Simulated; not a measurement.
**Four-centre ligand exchange**

Start structure (Si2H5F3, singlet), relaxed at PBE0-D4/def2-TZVP:

```
10
angstrom
Si -1.3331 0.3027 -1.4950
H 0.0062 0.3201 -2.0777
F -2.4107 -0.0182 -2.5953
F -1.4408 -0.7981 -0.3739
F -1.6867 1.6949 -0.8548
H 2.6341 0.0461 2.1807
Si 1.3713 -0.3049 1.4834
H 0.8370 0.9102 0.8136
H 0.3778 -0.8098 2.4615
H 1.6450 -1.3429 0.4576
```

The step: SiHF₃ ([F][SiH]([F])[F]) + SiH₄ → Si₂H₃F₃ ([F][Si]([F])([F])[SiH3]) + H₂; bonds formed: Si1–Si7, H2–H6; bonds broken: Si1–H2, H6–Si7. Computed with an electronic-structure code (basis: def2-TZVPP and def2-QZVPP); correlated methods freeze the cores. Extrapolation: Hartree–Fock as exp(−7.88 √X), correlation as X^−2.97. Energies below are by CCSD(T) at an estimated basis limit (MP2 extrapolated from triple and quadruple zeta, plus CCSD(T) − MP2 in triple zeta).

What are the electronic barrier and the energy of the step, from the start structure to the end structure? (To be estimated.)

The calculation gives: Barrier 3.391 eV; step energy 0.338 eV (uphill); reverse barrier, their difference, 3.053 eV. Barrier and step energy count from the start structure, the reverse barrier from the end structure.

The saddle point: One imaginary mode of 1197i cm⁻¹.
```csv
pair,start (Å),saddle (Å),end (Å)
Si1–Si7,4.07,2.57,2.33
H2–H6,5.01,1.00,0.75
Si1–H2,1.46,1.84,3.68
H6–Si7,1.48,1.69,3.64
```

Zero-point energy (harmonic, PBE0-D4): ZPE is 1.358 eV at the start and 1.312 eV at the saddle, so the barrier goes from 3.391 to 3.345 eV.

T1 diagnostic: at most 0.014.

Labels in which every atom is bracketed show which atoms are joined, not bond orders.

For scale, one of the runs: CCSD(T)/def2-TZVPP, 247 basis functions, launched by `dft run in.yaml --threads 8 --pin off --events-out ev --progress --plain --max-ram 19148MiB`. Time: 2.4 min of wall clock on 8 CPU threads of an Arm Neoverse N1; the host was shared. Peak host memory: 5.2 GiB.
